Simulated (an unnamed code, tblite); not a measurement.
Cost and result up the ladder for (Et2Al-mu-PSiH3)2 (C8H32Al2P2Si4) (48 atoms). The state is a singlet with charge 0. Geometry: PBE-D4/def2-SVP.

```tsv
atom	x (Å)	y (Å)	z (Å)
Al1	-0.4934	-0.4723	1.8232
C2	0.7817	0.0270	3.2582
C3	2.1493	0.5780	2.8255
C4	-2.2381	-1.3665	2.1516
C5	-2.1173	-2.7494	2.8131
P6	0.6663	-1.6658	-0.0102
Si7	-0.4924	-3.4319	-0.7937
Si8	2.7606	-2.4516	0.2638
Al9	0.4947	0.2358	-1.5622
C10	-0.7027	-0.2188	-3.0812
C11	-1.2450	0.9929	-3.8571
C12	2.2422	1.1714	-1.6871
C13	2.1722	2.5418	-2.3813
P14	-0.8174	1.3602	0.2037
Si15	-0.1479	3.4144	0.8380
Si16	-3.0099	1.5764	-0.2655
H17	0.2592	0.7659	3.9101
H18	0.9176	-0.8732	3.9020
H19	2.0533	1.4893	2.1967
H20	2.7196	-0.1589	2.2199
H21	2.7973	0.8501	3.6868
H22	-2.8505	-0.6874	2.7888
H23	-2.7993	-1.4476	1.1936
H24	-1.5335	-3.4585	2.1869
H25	-3.1041	-3.2274	2.9982
H26	-1.5981	-2.6959	3.7938
H27	-0.3316	-4.6210	0.1140
H28	-1.9409	-3.0399	-0.8605
H29	-0.0034	-3.8004	-2.1675
H30	3.7246	-1.3005	0.2011
H31	3.0720	-3.4254	-0.8435
H32	2.8971	-3.1559	1.5866
H33	-1.5479	-0.8333	-2.6956
H34	-0.1439	-0.8970	-3.7668
H35	-1.9283	0.7040	-4.6854
H36	-0.4288	1.5948	-4.3098
H37	-1.8164	1.6840	-3.2001
H38	2.6609	1.2788	-0.6608
H39	2.9586	0.5060	-2.2221
H40	3.1530	3.0653	-2.4036
H41	1.8309	2.4551	-3.4346
H42	1.4583	3.2287	-1.8765
H43	-0.6310	4.4375	-0.1541
H44	1.3527	3.4307	0.8928
H45	-0.7010	3.7514	2.1963
H46	-3.8046	1.7938	0.9932
H47	-3.2370	2.7405	-1.1910
H48	-3.4579	0.3047	-0.9279
```

The unnamed code on 2 threads of AMD EPYC 7R13 on a shared host and a share (18 GiB) of an NVIDIA H100 80GB HBM3; xTB runs through tblite. Times are rough, summed over both states, and most runs start from the orbitals of an earlier one. PBE0-D4/def2-TZVP serves as the yardstick here, not as an exact answer. The other state is a triplet.

The xTB rows come from tblite. Single mean-field runs in def2-TZVP are fitted with def2-universal-jkfit.

xTB has no spin-polarisation term.

```csv
level,functions,wall time,vertical triplet (eV),difference from PBE0-D4/def2-TZVP (eV)
GFN2-xTB,136,-,3.51,-0.99
GFN1-xTB,168,-,4.07,-0.42
PBE-D4/def2-TZVP (with forces),736,28 s,3.90,-0.60
PBE0-D4/def2-TZVP,736,32 s,4.49,0.00
r2SCAN-D4/def2-TZVP,736,45 s,4.17,-0.32
```
